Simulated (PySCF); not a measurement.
Be (SMILES [Be]), singlet.

Here is a job for PySCF.
```python
from pyscf import gto, scf, dft

mol = gto.M(
    atom='''
Be    0.000000    0.000000    0.000000
''',
    basis='sto-3g',
    charge=0,
    spin=0,
    verbose=5,
)

mf = dft.RKS(mol)
mf.xc = 'lda,vwn'
mf = mf.density_fit(auxbasis='def2-universal-jkfit')
mf.kernel()
```

Problem. What does this run give for the HOMO-LUMO gap, total energy, number of basis functions?

Solution. 
- HOMO-LUMO gap: 4.01 eV
- total energy: -14.2214 Eh
- number of basis functions: 5
